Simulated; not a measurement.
Calculated with an electronic-structure code (gas phase, PBE0-D4/def2-TZVP geometries, no zero-point term in ΔE). CBS: MP2 limit from def2 TZ/QZ plus the TZ coupled-cluster correction, frozen cores. This one scheme is used for every species. Functionals use def2-TZVPP. For Ge outer-core shells are correlated without core-valence functions, which leaves a few kJ/mol of doubt a bond. Scalar relativity is left out up to krypton. Each species was taken in one conformer, which may not be the lowest.

Reaction (substitution at a C–Si bond): `F[SiH](Cl)C#[C][GeH3]` + NH₃ → `NC#[C][GeH3]` + `F[SiH2]Cl`

`F[SiH](Cl)C#[C][GeH3]`:

Cartesian coordinates in Å:
```
F -2.090 2.576 -0.031
Si -1.335 1.688 -1.106
Cl -2.731 0.757 -2.254
C -0.331 0.453 -0.253
C 0.369 -0.373 0.294
Ge 1.458 -1.676 1.164
H -0.524 2.575 -1.955
H 1.191 -3.032 0.505
H 2.922 -1.264 0.990
H 1.071 -1.703 2.646
```

NH₃:

Cartesian coordinates in Å:
```
N -0.053 0.264 -0.083
H -0.492 -0.415 -0.691
H 0.940 0.062 -0.080
H -0.395 0.089 0.854
```

`NC#[C][GeH3]`:

```xyz
9

N     0.951   -1.683   -1.546
C     0.438   -0.775   -0.707
C     0.022    0.070    0.054
Ge   -0.621    1.391    1.233
H     0.996   -2.627   -1.194
H     0.620   -1.636   -2.498
H    -1.519    0.741    2.297
H     0.549    2.104    1.930
H    -1.436    2.415    0.431
```

`F[SiH2]Cl`:

Z-matrix (Å, degrees):
```
Si
F 1 1.589
Cl 1 2.036 2 108.8
H 1 1.475 2 108.3 3 -118.2
H 1 1.475 2 108.3 3 118.2
```

```tsv
level	ΔE (kJ/mol)
CAM-B3LYP-D4	83.3
B2PLYP	90.0
```

**Question.** What does CCSD(T)/CBS give? (Best estimate.)

**Answer.** The program gave: +101.2 kJ/mol. The listed levels differ from it by -17.9, -11.2 kJ/mol.

Largest T1 diagnostic among the species: 0.012.

At CCSD(T), def2-SVP lies −25.5 kJ/mol from the extrapolated value and def2-TZVPP −2.9 kJ/mol. In def2-TZVPP, CCSD(T) changes the Hartree–Fock value by +16.0 kJ/mol (the triples alone add +2.4 kJ/mol) and MP2 changes it by +19.6 kJ/mol. The D4 term adds +5.9 kJ/mol with B3LYP and +3.4 kJ/mol with PBE0; it sums over pairs of atoms, weighted by their polarisabilities, and B3LYP, whose exchange is more repulsive, gets the larger term.

B3LYP here is the variant with VWN-RPA as its local correlation; programs differ in this.

CCSD(T)/CBS has its own doubt, a few kJ/mol and more with outer-core shells, so smaller differences from it don't rank the levels.

Wall times of runs on species here (4 to 10 atoms): PBE0-D4/def2-TZVPP single point (4 runs), 0.46 to 10 s each on 2 threads; B3LYP-D4/def2-TZVPP single point (4 runs), 0.83 to 16 s each on 2 threads; CCSD(T)/def2-TZVPP single point (4 runs), 1.6 s to 2.3 min each on 2 threads, plus one NVIDIA H100 GPU for one of the runs; PBE0-D4/def2-TZVP vibrational analysis (4 runs), 7.5 s to 2.7 min each on 2 threads, plus one NVIDIA H100 GPU for one of the runs. They ran on AMD EPYC 7R13 or Arm Neoverse V1 (where recorded). Some hosts and some GPUs were shared, so the times are rough. The program was a development build.
